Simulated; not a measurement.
All-electron atom: Pu11+ in [Hg] 5f1 6p2 (the NIST ground configuration). Method: scalar-relativistic Kohn-Sham, BLYP, spin-polarised, spherical densities, finite nucleus; open shells are filled with parallel spins first (spin-orbit coupling, left out, can overturn this in heavy ions); Fermi nuclear charge, rms radius 5.8948 fm; computed with a radial shooting solver on a logarithmic mesh with Libxc functionals.

Normalised radial functions P(r) = r R(r), r in bohr:

| r | 5p down | 5d up | 6p down |
|---|---|---|---|
| 0.001936 | 0.0170 | 0.0002 | 0.0087 |
| 0.002582 | 0.0267 | 0.0004 | 0.0137 |
| 0.003444 | 0.0417 | 0.0008 | 0.0213 |
| 0.004593 | 0.0645 | 0.0017 | 0.0329 |
| 0.006078 | 0.0970 | 0.0035 | 0.0496 |
| 0.008106 | 0.1446 | 0.0073 | 0.0739 |
| 0.01081 | 0.2085 | 0.0151 | 0.1065 |
| 0.01442 | 0.2868 | 0.0306 | 0.1465 |
| 0.01923 | 0.3675 | 0.0598 | 0.1875 |
| 0.02545 | 0.4208 | 0.1100 | 0.2145 |
| 0.03394 | 0.4020 | 0.1934 | 0.2044 |
| 0.04527 | 0.2518 | 0.3117 | 0.1269 |
| 0.06038 | -0.0498 | 0.4431 | -0.0278 |
| 0.08053 | -0.4109 | 0.5206 | -0.2114 |
| 0.1066 | -0.5877 | 0.4379 | -0.2976 |
| 0.1421 | -0.3287 | 0.1047 | -0.1572 |
| 0.1895 | 0.3329 | -0.3977 | 0.1844 |
| 0.2528 | 0.8278 | -0.7305 | 0.4150 |
| 0.3372 | 0.4980 | -0.5039 | 0.1904 |
| 0.4497 | -0.5430 | 0.2786 | -0.3617 |
| 0.595 | -1.3482 | 1.0585 | -0.6006 |
| 0.7936 | -1.3010 | 1.2934 | -0.1147 |
| 1.059 | -0.6925 | 0.9185 | 0.6993 |
| 1.412 | -0.2055 | 0.3999 | 1.0328 |
| 1.883 | -0.0308 | 0.0986 | 0.7030 |
| 2.491 | -0.0021 | 0.0126 | 0.2548 |
| 3.323 | 0.0000 | 0.0006 | 0.0407 |
| 4.432 | 0.0000 | 0.0000 | 0.0024 |

5p down: eigenvalue -394.97 eV, 3 radial nodes at r = 0.0580, 0.166, 0.391 bohr, <r> = 0.712 bohr, 90 % of the charge inside 1.01 bohr. 5d up: eigenvalue -276.22 eV, 2 radial nodes at r = 0.151, 0.411 bohr, <r> = 0.817 bohr, 90 % of the charge inside 1.18 bohr. 6p down (empty): eigenvalue -163.13 eV, 4 radial nodes at r = 0.0578, 0.164, 0.374, 0.827 bohr, <r> = 1.44 bohr, 90 % of the charge inside 2.01 bohr.

The run behind this took 0.33 s of wall time on one thread (processor not recorded).
